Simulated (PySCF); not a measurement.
**Level dependence for SMILES [CH3][GeH]([CH3])[CH3], C$_{3}$H$_{10}$Ge**

Cartesian coordinates in Å; atom numbers follow the order of the lines, from 1:
```xyz
14

C    -0.0327    1.7426   -0.6275
Ge    0.1314    0.1406    0.4831
C     1.5155   -1.0340   -0.2462
C    -1.5796   -0.8061    0.5401
H     0.9058    2.3165   -0.6277
H    -0.2668    1.4638   -1.6663
H    -0.8363    2.3958   -0.2563
H     0.5292    0.5588    1.9203
H     1.6184   -1.9435    0.3641
H     1.2591   -1.3344   -1.2736
H     2.4893   -0.5226   -0.2692
H    -1.8785   -1.1147   -0.4733
H    -2.3702   -0.1614    0.9517
H    -1.5072   -1.7071    1.1674
```

Two-component X2C with spin–orbit coupling, PySCF, PBE0-D3(BJ)/def2-SVP geometry. At PBE/pcSseg-1 (x2c-TZVPall-2c with free s on Ge), spin–orbit X2C: σ(Ge, atom 2), ppm = 1532; σ(C1), ppm = 181.2; Vzz(Ge, atom 2), au = 0.120.

How do these values move with PBE0/pcJ-1 (dyall-v2z on Ge), spin–orbit X2C; PBE0/pcJ-2 (dyall-v3z on Ge), spin–orbit X2C; B3LYP/pcJ-1 (dyall-v2z on Ge), spin–orbit X2C; BHandHLYP/pcJ-1 (dyall-v2z on Ge), spin–orbit X2C; KT2/pcJ-1 (dyall-v2z on Ge), spin–orbit X2C; PBE/pcJ-1 (dyall-v2z on Ge), spin–orbit X2C?

## Answers


```tsv
level	σ(Ge, atom 2), ppm	σ(C1), ppm	Vzz(Ge, atom 2), au	basis functions
PBE0/pcJ-1 (dyall-v2z on Ge), spin–orbit X2C	1606	187.6	0.073	264
PBE0/pcJ-2 (dyall-v3z on Ge), spin–orbit X2C	1582	187.1	0.103	521
B3LYP/pcJ-1 (dyall-v2z on Ge), spin–orbit X2C	1567	182.0	0.105	264
BHandHLYP/pcJ-1 (dyall-v2z on Ge), spin–orbit X2C	1646	188.1	0.135	264
KT2/pcJ-1 (dyall-v2z on Ge), spin–orbit X2C	1608	188.9	0.050	264
PBE/pcJ-1 (dyall-v2z on Ge), spin–orbit X2C	1539	182.1	0.053	264
```

σ(Ge, atom 2), ppm: from 1532 (PBE/pcSseg-1 (x2c-TZVPall-2c with free s on Ge), spin–orbit X2C) to 1646 (BHandHLYP/pcJ-1 (dyall-v2z on Ge), spin–orbit X2C). σ(C1), ppm: from 181.2 (PBE/pcSseg-1 (x2c-TZVPall-2c with free s on Ge), spin–orbit X2C) to 188.9 (KT2/pcJ-1 (dyall-v2z on Ge), spin–orbit X2C). Vzz(Ge, atom 2), au: from 0.050 (KT2/pcJ-1 (dyall-v2z on Ge), spin–orbit X2C) to 0.135 (BHandHLYP/pcJ-1 (dyall-v2z on Ge), spin–orbit X2C).

Timing: 7 timed runs behind this (inputs of 14 atoms) needed 30 s to 4 min of wall time each (median 2 min), on 1 to 2 threads of various Arm Neoverse and Intel Xeon processors. Among them: KT2/pcJ-1 Ge:dyall-v2z NMR shielding, 56 s on one thread; PBE/pcJ-1 Ge:dyall-v2z NMR shielding, 57 s on one thread; PBE0/pcJ-1 Ge:dyall-v2z NMR shielding, 2 min on one thread; B3LYP/pcJ-1 Ge:dyall-v2z NMR shielding, 2.1 min on one thread; BHandHLYP/pcJ-1 Ge:dyall-v2z NMR shielding, 2.5 min on one thread; PBE0/pcJ-2 Ge:dyall-v3z NMR shielding, 4 min on 2 threads. The times give a sense of scale, and aren't a controlled comparison. The hosts were shared with other jobs, which can slow a run.
